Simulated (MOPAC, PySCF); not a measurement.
B5H8N5, neutral singlet in the gas phase. 

Z-matrix (Å, degrees):
```
N
N 1 1.4120
B 2 1.4279 1 128.88
N 3 1.4237 2 126.92 1 0.01
H 4 1.0130 3 113.30 2 -180.00
B 4 1.4248 5 114.09 3 179.99
N 6 1.4248 4 123.16 5 180.00
H 7 1.0130 6 114.09 4 180.00
B 7 1.4237 8 113.30 6 -179.99
B 1 1.4397 2 108.08 3 179.99
N 10 1.4245 1 107.90 2 0.00
H 11 1.0087 10 125.97 1 179.99
B 11 1.4245 12 125.98 10 179.97
H 10 1.2002 11 127.80 12 -0.01
H 13 1.2002 11 127.81 12 0.02
H 3 1.2073 4 118.50 5 0.00
H 9 1.2073 7 118.50 8 0.00
H 6 1.2113 4 118.42 5 0.00
```
Charge 0, multiplicity 1.

All levels are single points at this geometry (PBE0-D3(BJ)/def2-SVP); Pople sets use spherical d functions. Orbital energies aren't observables, and empty levels follow the basis.

```
level                            HOMO (eV)  LUMO (eV)  gap (eV)  dipole (D)  vertical IE, Delta-SCF (eV)
-------------------------------  ---------  ---------  --------  ----------  ---------------------------
B3LYP-D3(BJ)/def2-TZVP in PySCF      -6.54      -0.85      5.69        0.18                         8.43
PBE-D3(BJ)/def2-TZVP in PySCF        -5.67      -1.67      4.01        0.25                         8.27
ωB97X-D3(BJ)/def2-TZVP in PySCF      -9.05       1.47     10.53        0.13                         8.67
PBE/6-31G* in PySCF                  -5.34      -1.29      4.04        0.30                         8.02
HF/6-31G* in PySCF                   -9.20       3.75     12.95        0.02                         7.65
AM1 in MOPAC                         -8.69       1.66     10.35        0.11                            –
PM3 in MOPAC                         -8.71      -0.08      8.64        0.71                            –
PM6 in MOPAC                         -8.58       0.23      8.81        0.80                            –
PM7 in MOPAC                         -8.61      -1.25      7.37        1.72                            –
```
